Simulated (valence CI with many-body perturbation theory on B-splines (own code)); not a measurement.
## Questions on Og CXII

Method: configuration interaction combined with many-body perturbation theory (CI+MBPT): five valence electrons over a frozen Dirac-Fock core [He], radial functions for each j: 9 s, 9 p, 8 d, 6 f, 3 g, 1 h, with the one-electron correlation potential Σ1, the two-electron term Σ2, the three-electron term Σ3, Breit, model QED; selected CI, second order for the rest (own B-spline code, finite nucleus).

The last digits are not significant, and no measured levels were compared; by estimate large intervals hold to a few tenths of a per cent, small ones and those within an open d or f shell to about a per cent. Among the levels kept, up to 590 cm⁻¹ of a level comes from second order outside the variational space, and about a tenth of that is noise between levels of different J, which matters for small intervals. The start configuration was taken from a lighter ion of the sequence.

Levels are named by their leading jj configuration (3d3/2^4 stands for four electrons in 3d with j = 3/2), which in mixed levels can hold well under half, so a name can repeat and another be missing.

Rates and lifetimes use the calculated energies. Strong lines usually hold to 10 to 20 %, long lifetimes can be off by a factor of two.

What is the ground level?

(2s^2 2p1/2^2 2p3/2) J=3/2, composition 50 % 2s2 2p3 2P° + 28 % 2s2 2p3 2D° + 22 % 2s2 2p3 4S°, g = 1.240.

What is the ionisation energy?

45453 eV.

What are the static dipole polarisabilities of the lowest levels?

(2s^2 2p1/2^2 2p3/2) J=3/2 3.29e-06 (tensor 2.7e-07) bohr³, of which the core gives 1.55e-08.

How well does LS coupling describe the low levels?

Among the lowest 20 levels the leading LS term, summed over configurations, holds 61 % on average. For single configurations the figures are 61 % in LS and 100 % in jj coupling. Terms mix most in the J = 3/2 level at 25105 eV, where the leading one holds 37 %.

Among levels below 38218 eV, which E1 lines absorb most strongly from the ground level?

to (2s^2 2p1/2^2 3d5/2) J=5/2 at 0.04754 nm, f = 0.517; to (2s 2p1/2^2 2p3/2^2) J=3/2 at 0.07804 nm, f = 0.338; to (2s 2p1/2^2 2p3/2 3p1/2) J=5/2 at 0.03415 nm, f = 0.138.

Where does the other parity begin?

At (2s 2p1/2^2 2p3/2^2) J=5/2, 15659 eV.

The calculation behind this took 2 min on one thread of Arm Neoverse V2. The host was shared with other jobs, which can slow a run.
